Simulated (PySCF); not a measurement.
Species: C₅H₈NOP.
SMILES: `C=C(C)[P@@H](=O)CC#N`

Computed with TDDFT B3LYP/def2-SVPD, vertical, gas phase, core orbitals frozen in the response in PySCF 2.14.0, density-fitted response routines. Isolated species at its GFN2-xTB geometry (one conformer only). Torsions of this conformer, `[CH2:1]=[C:2]([CH3:3])[P@@H:4](=[O:5])[CH2:6][C:7]#[N:8]`: C1–C2–P4–O5 -15°, C2–P4–C6–C7 61°.

Computed states:

| state | E (eV) | f |
| --- | --- | --- |
| S1 | 5.79 | 0.0024 |
| S2 | 6.01 | 0.013 |
| S3 | 6.79 | 0.287 |
| S4 | 6.96 | 0.036 |
| S5 | 7.02 | 0.034 |
| S6 | 7.13 | 0.0019 |
| S7 | 7.15 | 0.0025 |
| S8 | 7.18 | 0.012 |

Each state is given a Gaussian of 0.3 eV full width at half maximum, with ε(max) = 2.175×10⁸ f / Δν̃ (Δν̃ the width in cm⁻¹). The width is an assumption, not a result. The curve ends short of the highest state used, and states not computed would add to its high-energy end.

**Question.** What does the envelope look like, and where are its maxima?

**Answer.** 
λ (nm), ε (L mol⁻¹ cm⁻¹) and a bar:
```
    188.4       6690 ##############################
    190.3       2494 ###########
    192.2        736 ###
    194.1        186 #
    196.0         85 
    197.9        159 #
    199.8        358 ##
    201.7        660 ###
    203.7       1002 ####
    205.6       1217 #####
    207.5       1239 ######
    209.4       1082 #####
    211.3        838 ####
    213.2        598 ###
    215.1        406 ##
    217.0        266 #
    218.9        166 #
    220.9         94 
    222.8         50 
    224.7         24 
    226.6         10 
    228.5          4 
    230.4          1 
    232.3          0
```

Maxima: 207 nm (6.00 eV), ε about 1300, made up of S2 (96%) (ε in L mol⁻¹ cm⁻¹; maxima over ε = 5, shares over 10%). At its high-energy end, 6.58 eV, the curve is still rising (ε about 6600, from S3).

**Question.** What would ε be at 6.00 eV, the highest of these maxima, with half the width (0.15 eV)?

**Answer.** About 2400 L mol⁻¹ cm⁻¹ against 1250, a factor of about 1.9; a lone state at its own centre would give exactly 2.

**Question.** Coming from long wavelengths, where does ε first pass 100 L mol⁻¹ cm⁻¹?

**Answer.** At about 221 nm (5.62 eV), 0.17 eV below S1.

**Question.** On this curve, what absorbance would a 10⁻⁴ mol/L sample give at 222 nm over a 1 cm path?

**Answer.** 222 nm is 5.585 eV, where ε is about 66 L mol⁻¹ cm⁻¹, so A = ε c l ≈ 0.0066 (Beer–Lambert, with the gas-phase spectrum and the assumed width).

The TDDFT B3LYP/def2-SVPD run behind this (16 atoms in its input) took 49 s of wall time on one thread (processor not recorded).
